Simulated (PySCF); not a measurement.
## Substituent effects on chemical shifts

Parent skeleton `[SiH3:1][O:2][SiH2:3][SiH3:4]`; one hydrogen on atom 1 is replaced by X. Hydrogens on one atom are averaged.

PySCF calculation with GIAO PBE0/pcSseg-1 shieldings and PBE0-D3(BJ)/def2-SVP structure; fast rotation and ring inversion assumed for equivalent nuclei, non-relativistic, isolated molecule, a single conformation.

δ = σ(ref) − σ, references computed at the same level: ²⁹Si, ¹H against TMS; H2O for ¹⁷O.

Parent (X = H): Si1 -35.8, O2 -6.7, Si3 -20.2, Si4 -110.1, H(Si1) 4.95, H(Si3) 5.46, H(Si4) 3.56 ppm. Effects are Δδ = δ(X) − δ(H), positive for deshielding.

Known members:
```csv
X,Si1,O2,Si3,Si4,H(Si1),H(Si3),H(Si4)
COCH3,-12.6,+2.2,+2.4,+6.2,+0.05,+0.07,-0.12
```

Four more derivatives gave (Δδ, ppm):
```json
{"compound": "1", "Si1": "+14.0", "O2": "+14.2", "Si3": "-7.0", "Si4": "+7.3", "H(Si1)": "-0.02", "H(Si3)": "+0.00", "H(Si4)": "+0.01"}
{"compound": "2", "Si1": "+9.7", "O2": "-0.4", "Si3": "+3.8", "Si4": "+2.9", "H(Si1)": "+0.02", "H(Si3)": "-0.02", "H(Si4)": "-0.04"}
{"compound": "3", "Si1": "-20.8", "O2": "+38.6", "Si3": "-2.5", "Si4": "+0.9", "H(Si1)": "-0.24", "H(Si3)": "+0.02", "H(Si4)": "+0.04"}
{"compound": "4", "Si1": "+18.3", "O2": "+25.8", "Si3": "-2.0", "Si4": "+3.0", "H(Si1)": "+0.40", "H(Si3)": "-0.11", "H(Si4)": "-1.07"}
```

**Question.** Their substituents are 4-pyridyl, B(OH)2, CONMe2, allyl. Which is which?

**Answer.** 1: X = allyl (C=CC[SiH2]O[SiH2][SiH3]); 2: X = B(OH)2 (OB(O)[SiH2]O[SiH2][SiH3]); 3: X = CONMe2 (CN(C)C(=O)[SiH2]O[SiH2][SiH3]); 4: X = 4-pyridyl ([SiH3][SiH2]O[SiH2]c1ccncc1).

Unscaled 17O shifts of doubly bonded oxygen tend to come out too high, by tens of ppm or more. Experimental scales use liquid or dissolved standards, which lie at an offset from isolated H2O (liquid H2O: subtract about 36 ppm).

Run times: 6 timed runs behind this (PBE0/pcSseg-1 NMR shielding; inputs of 12 to 22 atoms) took 13 to 68 s of wall time each (median 32 s), on one thread of Arm Neoverse V1 or Arm Neoverse V2 (where recorded). Some hosts were shared with other jobs.
